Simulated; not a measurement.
Mg II, configuration [He] 2s2 2p5.75 3s1.25 (fractional occupations, a model configuration). All-electron calculation, Dirac Kohn-Sham, LDA (Slater exchange, VWN5 correlation), spin-unpolarised, spherical densities, finite nucleus; open shells fill j = l - 1/2 first; Fermi nuclear charge, rms radius 3.057 fm. Program: a radial shooting solver on a logarithmic mesh with Libxc functionals.

X-ray form factor f0, the Fourier transform of the density (f0(0) = 11):

sin(theta)/lambda (1/angstrom)  f0 (electrons)
0.05                                    10.738
0.1                                     10.092
0.15                                     9.327
0.2                                      8.600
0.25                                     7.933
0.3                                      7.302
0.4                                      6.085
0.5                                      4.971
0.6                                      4.031
0.8                                      2.735
1                                        2.035
1.25                                     1.607
1.5                                      1.389
2                                        1.116

Time and hardware: the run behind this needed 0.04 s (wall time) on one thread (processor not recorded).
